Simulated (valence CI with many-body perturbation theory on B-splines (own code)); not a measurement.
**Level structure of Cf XVIII**

Level of theory: valence CI with perturbative core correlation (CI+MBPT): three valence electrons over a frozen Dirac-Fock core [Xe] 4f14 5d10, a basis of 8 s, 8 p, 9 d, 9 f, 6 g, 3 h, 2 i functions for each j, with the one-electron correlation potential Σ1, the two-electron term Σ2, the three-electron term Σ3, Breit, model QED; selected CI, second order for the rest (own B-spline code, finite nucleus).

No measured spectrum was set against this ion. As an estimate, terms of the open shell hold to a few per cent of their energy, and close levels can change places; configurations with another count of f electrons can be misplaced by thousands of cm⁻¹. Core correlation moves these levels by up to 21000 cm⁻¹, and in measured spectra 5 to 20 % of such shifts remained as error; rates that hang on mixing are uncertain with them.

Levels 46 to 84 of 84, with energies above the lowest level, (5f5/2 6s^2) J=5/2. "Leading %" is the weight of the configuration and term that name the level; weights of strongly mixed levels are sums over their largest components and can fall short. In the jj column 3d3/2^4 stands for four electrons in 3d with j = 3/2. Lifetimes count E1, E2, E3, M1 and M2 decay at the calculated energies, and are blank where another channel may lead or the interval is too uncertain; long ones can be off by a factor of two.

```csv
No.,Configuration,Term,J,E (cm⁻¹),Leading %,Leading jj,Lifetime,Second component
46,5f 6s 6p,4G,9/2,442670,53,5f5/2 6s 6p3/2 (72 %),463 ns,32 % 5f 6s 6p 4F
47,5f3,2G°,9/2,444710,32,5f5/2^2 5f7/2 (84 %),3.15 ns,25 % 5f3 2H°
48,5f 6s 6p,4D,1/2,445440,100,5f5/2 6s 6p3/2 (100 %),64.6 ns,
49,5f3,4I°,13/2,446510,76,5f5/2^2 5f7/2 (59 %),22.4 ns,20 % 5f3 2K°
50,5f3,4S°,3/2,447570,43,5f5/2^2 5f7/2 (88 %),2.51 ns,26 % 5f3 4F°
51,5f3,4F°,5/2,447870,62,5f5/2^2 5f7/2 (73 %),684 ps,14 % 5f3 2D°
52,5f3,2G°,7/2,450400,45,5f5/2^2 5f7/2 (85 %),1.42 ns,29 % 5f3 4F°
53,5f2 6p,4H°,7/2,452190,37,5f5/2^2 6p1/2 (93 %),133 ps,36 % 5f2 6p 2G°
54,5f2 6p,4G°,5/2,455620,30,5f5/2^2 6p1/2 (55 %),224 ps,28 % 5f3 4G°
55,5f3,4I°,15/2,455860,56,5f5/2^2 5f7/2 (53 %),428 ns,34 % 5f3 2K°
56,5f3,4G°,7/2,457540,56,5f5/2^2 5f7/2 (81 %),2.09 ns,29 % 5f3 4F°
57,5f 6s 6p,4G,11/2,457550,100,5f7/2 6s 6p3/2 (100 %),8.19 μs,
58,6s 6p2,4P,3/2,457660,85,6s 6p1/2 6p3/2 (94 %),565 ps,8 % 6s 6p2 2D
59,5f3,2H°,11/2,457960,29,5f5/2^2 5f7/2 (44 %),406 ps,19 % 5f3 2I°
60,5f3,4F°,3/2,458560,26,5f5/2^2 6p1/2 (42 %),266 ps,20 % 5f2 6p 2D°
61,5f 6s 6p,2F,7/2,459970,42,5f7/2 6s 6p3/2 (98 %),486 ps,30 % 5f 6s 6p 4D
62,5f 6s 6p,2F,5/2,460970,51,5f7/2 6s 6p3/2 (58 %),28.9 ps,35 % 5f 6s 6p 4D
63,5f3,2K°,13/2,462310,64,5f5/2 5f7/2^2 (61 %),3.84 ns,24 % 5f3 4I°
64,5f3,4F°,9/2,462350,29,5f5/2 5f7/2^2 (42 %),395 ps,17 % 5f3 2H°
65,5f3,2D°,5/2,462930,33,5f5/2^2 5f7/2 (78 %),956 ps,28 % 5f3 4D°
66,5f 6s 6p,2G,9/2,464450,68,5f7/2 6s 6p3/2 (72 %),811 ps,31 % 5f 6s 6p 4F
67,5f3,2P°,1/2,464650,58,5f5/2^2 5f7/2 (86 %),5.72 ns,38 % 5f3 4D°
68,5f3,4F°,9/2,466320,20,5f5/2 5f7/2 6p1/2 (60 %),216 ps,16 % 5f2 6p 4H°
69,5f2 6p,4I°,11/2,466740,33,5f5/2 5f7/2 6p1/2 (67 %),188 ps,18 % 5f2 6p 4H°
70,5f3,4D°,3/2,468910,39,5f5/2^2 5f7/2 (40 %),365 ps,18 % 5f3 2D°
71,5f2 6p,2G°,7/2,468950,31,5f5/2 5f7/2 6p1/2 (86 %),153 ps,21 % 5f2 6p 4G°
72,6s 6p2,2D,5/2,469870,23,6s 6p1/2 6p3/2 (38 %),30.2 ps,23 % 5f 6s 6p 2F
73,5f3,4G°,9/2,470270,55,5f5/2 5f7/2^2 (58 %),1.01 ns,25 % 5f3 2H°
74,5f3,4F°,7/2,470790,36,5f5/2 5f7/2^2 (81 %),1.17 ns,33 % 5f3 2G°
75,5f3,2D°,3/2,471130,30,5f5/2 5f7/2^2 (77 %),1.57 ns,30 % 5f3 4S°
76,5f2 6p,4F°,5/2,471630,26,5f5/2 5f7/2 6p1/2 (79 %),158 ps,16 % 5f2 6p 4D°
77,5f 6s 6p,2D,3/2,471780,52,5f7/2 6s 6p3/2 (55 %),30.7 ps,22 % 5f 6s 6p 4D
78,5f3,2L°,15/2,471990,54,5f5/2^2 5f7/2 (45 %),917 ns,34 % 5f3 4I°
79,5f3,2H°,11/2,473360,64,5f5/2 5f7/2^2 (55 %),2.13 ns,24 % 5f3 2I°
80,5f3,4D°,1/2,475920,36,5f5/2 5f7/2^2 (41 %),287 ps,32 % 5f2 6p 4D°
81,5f 6s 6p,2G,7/2,476010,70,5f5/2 6s 6p3/2 (96 %),12.3 ps,12 % 5f 6s 6p 4G
82,5f2 6p,2H°,9/2,476690,16,5f5/2 5f7/2 6p1/2 (71 %),177 ps,13 % 5f3 4G°
83,5f3,2D°,5/2,476840,64,5f5/2 5f7/2^2 (77 %),655 ps,8 % 5f3 4F°
84,5f2 6p,4G°,7/2,478260,23,5f5/2 5f7/2 6p1/2 (78 %),152 ps,18 % 5f2 6p 2F°
```

Where two levels of one J and parity lie close, their mixing, g and order are uncertain.

Run time: the run behind this needed 6.9 min of wall time on one thread of Intel Xeon Platinum 8259CL (Skylake/Cascade Lake). The host was shared, so the time is rough.
